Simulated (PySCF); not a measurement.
Precursor series Hf NH2-N(CH3)2. All species are isolated molecules in the gas phase. One relaxed conformer stands for each flexible species; it need not be the lowest.

Computed with B3LYP-D3(BJ)/def2-TZVP // PBE-D3(BJ)/def2-SVP in PySCF. B3LYP has the VWN-RPA correlation part, as in Gaussian. 

| species | coordination number | charge on the central atom (Mulliken) (e) | HOMO–LUMO gap (eV) |
|---|---|---|---|
| 0 of 4 NH2 replaced by N(CH3)2 ([Hf(NH2)4]) | 4 | 1.40 | 6.24 |
| 2 of 4 NH2 replaced by N(CH3)2 ([Hf(NH2)2(N(CH3)2)2]) | 6 | 1.25 | 5.65 |
| 3 of 4 NH2 replaced by N(CH3)2 ([Hf(NH2)(N(CH3)2)3]) | 7 | 1.15 | 5.64 |
| 4 of 4 NH2 replaced by N(CH3)2 ([Hf(N(CH3)2)4]) | 8 | 1.02 | 5.68 |
